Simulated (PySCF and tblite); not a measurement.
Values are calculated unless marked as measured or tabulated.
3 diastereomers of C2H9ClF2O4Si4, numbered alike:

| isomer | SMILES | descriptors (one enantiomer) |
| --- | --- | --- |
| A | [CH3:1][Si:2]1([CH3:3])[O:4][Si@H:5]([F:6])[O:7][Si@H:8]([Cl:9])[O:10][Si@H:11]([F:12])[O:13]1 | 5S, 8s, 11R |
| B | [CH3:1][Si:2]1([CH3:3])[O:4][Si@H:5]([F:6])[O:7][Si@@H:8]([Cl:9])[O:10][Si@H:11]([F:12])[O:13]1 | 5S, 8r, 11R |
| C | [CH3:1][Si:2]1([CH3:3])[O:4][Si@@H:5]([F:6])[O:7][SiH:8]([Cl:9])[O:10][Si@H:11]([F:12])[O:13]1 | 5R, 11R |

Each isomer is a Boltzmann average at 298.15 K over at most 2 conformers: GFN2-xTB geometries, energies PBE0/pcSseg-1 (D3(BJ) added where defined), GIAO shieldings PBE0/pcSseg-1, GFN2-xTB thermal terms. Programs: PySCF with density fitting and tblite.

Problem. What shifts does each isomer give (ppm)?

Solution. 
A: ¹H (against TMS): 0.44 (H3, 3H), 0.22 (H1, 3H). ¹³C (against TMS): 2.4 (C3), 1.8 (C1). ¹⁹F (against CFCl3): -145.0 (F6/F12). ²⁹Si (against TMS): -13.8 (Si2), -57.1 (Si8), -79.3 (Si5/Si11).

B: ¹H (against TMS): 0.44 (H3, 3H), 0.24 (H1, 3H). ¹³C (against TMS): 2.8 (C3), 2.0 (C1). ¹⁹F (against CFCl3): -144.7 (F6/F12). ²⁹Si (against TMS): -14.6 (Si2), -59.0 (Si8), -81.4 (Si5/Si11).

C: ¹H (against TMS): 0.34 (H1, 3H), 0.32 (H3, 3H). ¹³C (against TMS): 2.2 (C3), 2.2 (C1). ¹⁹F (against CFCl3): -144.5 (F6), -144.8 (F12). ²⁹Si (against TMS): -14.5 (Si2), -58.5 (Si8), -80.0 (Si5), -81.5 (Si11). H not on carbon is left out.

The conformer set may be incomplete (the search or the number kept was capped). Unscaled ¹⁹F and ²⁹Si shifts at such levels can be off by tens of ppm; differences between conformers or isomers are more reliable. Shifts are unscaled: against experiment ¹³C can be off by 15 ppm or more and ¹H by 0.8 ppm. At least one structure keeps an imaginary mode at the tight-binding level.

Timing: the calculation behind this (22 atoms in its input) took 15 min (wall time) on one thread of Intel Xeon 6975P-C, with a peak memory of 1.8 GiB. The host was shared, so the time is rough.
